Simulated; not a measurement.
Reactions of CH7NOSi2 (`NC1O[SiH]1[SiH3]`).

Program: an electronic-structure code. Geometries: PBE0-D4/def2-TZVP. ΔE: electronic, gas phase. CBS: MP2 limit from def2 TZ/QZ plus the TZ coupled-cluster correction, frozen cores. This one scheme is used for every species. DFT in def2-TZVPP. def2 core potentials past Kr. For Ge, In outer-core shells are correlated without core-valence functions, which leaves a few kJ/mol of doubt a bond. Scalar relativity is left out up to krypton. Each species was taken in one conformer, which may not be the lowest.

```csv
reaction,CCSD(T)/CBS(def2) (kcal/mol)
`N[C@H]1O[Si@@H]1[SiH3]` + `[CH3][In]([OH])[F]` → `[CH3][In]([F])[O][SiH3]` + `NC1O[SiH2]1`,?
`N[C@H]1O[Si@@H]1[SiH3]` + `[OH][Ge][OH]` → `[OH][Ge][O][SiH3]` + `NC1O[SiH2]1`,-24.9
`N[C@H]1O[Si@@H]1[SiH3]` + `OCS` → `OCS[SiH3]` + `NC1O[SiH2]1`,-14.0
`N[C@H]1O[Si@@H]1[SiH3]` + `[OH][GeH]([F])[F]` → `[F][GeH]([F])[O][SiH3]` + `NC1O[SiH2]1`,-22.7
`N[C@H]1O[Si@@H]1[SiH3]` + `CB(O)O` → `OB(O)[SiH3]` + `C[Si@H]1O[C@@H]1N`,5.2
`N[C@H]1O[Si@@H]1[SiH3]` + `[OH][Zn][O][SiH3]` → `[SiH3][O][Zn][O][SiH3]` + `NC1O[SiH2]1`,?
`N[C@H]1O[Si@@H]1[SiH3]` + acetic acid → `CC(=O)O[SiH3]` + `NC1O[SiH2]1`,-18.6
```

**Question.** Fill in the missing values. (An estimate is asked.)

**Answer.** The program gave: `N[C@H]1O[Si@@H]1[SiH3]` + `[CH3][In]([OH])[F]` → `[CH3][In]([F])[O][SiH3]` + `NC1O[SiH2]1`: -24.9 kcal/mol; `N[C@H]1O[Si@@H]1[SiH3]` + `[OH][Zn][O][SiH3]` → `[SiH3][O][Zn][O][SiH3]` + `NC1O[SiH2]1`: -24.8 kcal/mol.

Largest T1 diagnostic: 0.016, for `[OH][Zn][O][SiH3]`.

Wall-clock times of runs on species here (5 to 12 atoms): PBE0-D4/def2-TZVPP single point (17 runs), 1.1 to 9.5 s each on 2 to 4 threads, plus one NVIDIA H100 GPU for one of the runs; PBE0-D4/def2-TZVP vibrational analysis (16 runs), 34 s to 3.3 min each on 2 to 4 threads, plus one NVIDIA H100 GPU for 2 of the runs. They ran on various AMD EPYC, Arm Neoverse and Intel Xeon processors (where recorded). Some hosts and some GPUs were shared with other jobs. The program was a development build.
